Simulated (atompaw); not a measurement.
**What the settings do to the PAW (atompaw) potential of Lu**

Base potential:

lutetium (Lu), PAW, made with atompaw 4.2.0.5 (PBE, scalar-relativistic). Core [Kr] 4d10, reference 4f14 5s2 5p6 5d1 6s1 6p0 (charge +1). Waves: 5s (bound): rc 1.55 bohr; 6s (bound): rc 2.80 bohr; 5p (bound): rc 1.95 bohr; 6p (bound, empty): rc 2.80 bohr; 5d (bound): rc 2.30 bohr; 5d channel at 3.1 Ry: rc 2.30 bohr; 4f (bound): rc 1.00 bohr; 4f channel at 1.15 Ry: rc 1.00 bohr. Local part: bessel scheme, radius 2.00 bohr. Core correction: smooth core density matched at 1.55 bohr. Augmentation charge: besselshape compensation charge, radius 2.30 bohr; PAW radius 2.80 bohr; waves and projectors: custom polynom2 7 10 vanderbiltortho.

All-electron outer shells of the reference configuration (PBE, scalar-relativistic, ld1.x):

```json
{"shell": "4p", "level (eV)": "-364.89", "outermost node (bohr)": "0.25", "outermost maximum (bohr)": "0.47"}
{"shell": "4d", "level (eV)": "-198.62", "outermost node (bohr)": "0.23", "outermost maximum (bohr)": "0.48"}
{"shell": "5s", "level (eV)": "-67.77", "outermost node (bohr)": "0.57", "outermost maximum (bohr)": "1.04"}
{"shell": "5p", "level (eV)": "-38.38", "outermost node (bohr)": "0.61", "outermost maximum (bohr)": "1.19"}
{"shell": "4f", "level (eV)": "-16.33", "outermost node (bohr)": "–", "outermost maximum (bohr)": "0.47"}
{"shell": "6s", "level (eV)": "-10.21", "outermost node (bohr)": "1.41", "outermost maximum (bohr)": "2.93"}
{"shell": "5d", "level (eV)": "-7.87", "outermost node (bohr)": "0.68", "outermost maximum (bohr)": "1.80"}
{"shell": "6p", "level (eV)": "-6.02", "outermost node (bohr)": "1.71", "outermost maximum (bohr)": "3.81"}
```

Cutoffs, loose and tight: the cutoffs (Ry, on a coarse ladder) from which the occupation-weighted sum of valence levels, in a spherical-Bessel basis at the reference potential, stays within 10 and 1 mRy of its value at 400 Ry. They see the waves, projectors and local potential, not the compensation charge or the core. A dash means not determined.

Cutoffs are not given where the Bessel-basis levels miss the radial ones by over 6 mRy, ghosts where they miss by over 20 mRy; a channel whose overlap is not positive is not tested.

| change | outcome | bound ghosts |
| --- | --- | --- |
| base | generated | not determined |
| all radii scaled by about 1.09 (s 1.68, p 2.12, d 2.50, f 1.08 bohr); local potential bessel scheme, radius 2.16 bohr; augmentation besselshape compensation charge, radius 2.50 bohr; PAW radius 3.04 bohr; waves and projectors: custom polynom2 7 10 vanderbiltortho; core correction smooth core density matched at 1.68 bohr | generated | not determined |
| all radii scaled by about 1.18 (s 1.84, p 2.30, d 2.72, f 1.18 bohr); local potential bessel scheme, radius 2.36 bohr; augmentation besselshape compensation charge, radius 2.72 bohr; PAW radius 3.32 bohr; waves and projectors: custom polynom2 7 10 vanderbiltortho; core correction smooth core density matched at 1.84 bohr | generated | not determined |

Problem. What comes out with this change to the base: all radii scaled by about 0.76 (s 1.18, p 1.48, d 1.76, f 0.76 bohr); local potential bessel scheme, radius 1.52 bohr; augmentation besselshape compensation charge, radius 1.76 bohr; PAW radius 2.14 bohr; waves and projectors: custom polynom2 7 10 vanderbiltortho; core correction smooth core density matched at 1.18 bohr?

Solution. outcome: failed: atompaw: The overlap operator has at least one negative eigenvalue!. Cause: the overlap operator built from these waves and projectors is not positive definite.

Problem. What comes out with this change to the base: all radii scaled by about 1.28 (s 1.98, p 2.48, d 2.94, f 1.28 bohr); local potential bessel scheme, radius 2.54 bohr; augmentation besselshape compensation charge, radius 2.94 bohr; PAW radius 3.56 bohr; waves and projectors: custom polynom2 7 10 vanderbiltortho; core correction smooth core density matched at 1.98 bohr?

Solution. outcome: generated; bound ghosts: none.

Problem. What comes out with this change to the base: all radii scaled by about 0.89 (s 1.38, p 1.74, d 2.06, f 0.90 bohr); local potential bessel scheme, radius 1.78 bohr; augmentation besselshape compensation charge, radius 2.06 bohr; PAW radius 2.50 bohr; waves and projectors: custom polynom2 7 10 vanderbiltortho; core correction smooth core density matched at 1.38 bohr?

Solution. outcome: generated, no UPF (negative core plus compensation charge); bound ghosts: not determined.

Reading the sweep of the scale of all radii (base = 1) (base included, trends over the rows without a ghost): The generation fails at 0.76.

Time and hardware: 6 timed runs behind this (1 unconverged or failed) lasted 11 to 12 s of wall time each (median 11 s), on one thread (processor not recorded).
